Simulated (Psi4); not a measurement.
silicon monoxide (OSi), singlet, at a GFN2-xTB geometry.

Here is a job for Psi4.
```
memory 2 GB

molecule {
0 1
  Si   -0.00000000   -0.00000000   -0.54858264
  O     0.00000000    0.00000000    0.96001962
}

set basis 6-311g**

energy('b2plyp')
print_variables()
```

Task: What nuclear repulsion energy does B2PLYP/6-311G** (Psi4) give?

Result: 39.2866 Eh

Task: Predict the number of basis functions from B2PLYP/6-311G**.

Result: 44

Task: Estimate the total energy that B2PLYP/6-311G** returns for this input.

Result: -364.6108 Eh
